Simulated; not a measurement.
Tm III, configuration [Xe] 4f11 5d2 (not the ground configuration).

Calculated with a radial shooting solver on a logarithmic mesh with Libxc functionals: Dirac Kohn-Sham, LDA (Slater exchange, Perdew-Wang correlation), spin-unpolarised, spherical densities, point nucleus; open shells fill j = l - 1/2 first.

Energy parts (hartree):
| part | energy |
|---|---|
| total | -13572.4202 |
| kinetic | 15028.9075 |
| electron-nucleus | -33585.1565 |
| Hartree | 5261.0094 |
| exchange-correlation | -277.1805 |

Orbitals (lengths in bohr, moments of r in powers of bohr; r(max) is where P^2 peaks):
| orbital | occ. | eigenvalue (hartree) | r(max) | <1/r> |
|---|---|---|---|---|
| 1s1/2 | 2 | -2175.386 | 0.01262 | 79.06 |
| 2s1/2 | 2 | -367.7575 | 0.07212 | 19.05 |
| 2p1/2 | 2 | -350.6752 | 0.05404 | 19.02 |
| 2p3/2 | 4 | -314.6967 | 0.06036 | 16.42 |
| 3s1/2 | 2 | -83.53391 | 0.2037 | 6.972 |
| 3p1/2 | 2 | -76.00516 | 0.1913 | 6.890 |
| 3p3/2 | 4 | -68.41298 | 0.2045 | 6.222 |
| 3d3/2 | 4 | -55.52779 | 0.1611 | 6.111 |
| 3d5/2 | 6 | -53.86783 | 0.1647 | 5.949 |
| 4s1/2 | 2 | -17.33150 | 0.4645 | 2.928 |
| 4p1/2 | 2 | -14.30279 | 0.4660 | 2.821 |
| 4p3/2 | 4 | -12.56985 | 0.4941 | 2.588 |
| 4d3/2 | 4 | -7.57433 | 0.4951 | 2.371 |
| 4d5/2 | 6 | -7.25695 | 0.5041 | 2.314 |
| 5s1/2 | 2 | -2.80176 | 1.073 | 1.123 |
| 5p1/2 | 2 | -1.94173 | 1.161 | 0.9971 |
| 5p3/2 | 4 | -1.70120 | 1.244 | 0.9147 |
| 4f5/2 | 6 | -1.17625 | 0.4851 | 1.807 |
| 4f7/2 | 5 | -1.12694 | 0.4902 | 1.782 |
| 5d3/2 | 2 | -0.63273 | 1.676 | 0.6078 |
| 5d5/2 | 0 | -0.61364 | 1.720 | 0.5910 |

The highest occupied level is 5d3/2 at -17.217 eV. Summed over all electrons, <r^2> = 41.63 bohr^2, which gives a Langevin (diamagnetic) susceptibility term of -33 x 10^-6 cm^3/mol.

Time and hardware: the calculation behind this took 0.25 s (wall time) on one thread (processor not recorded).
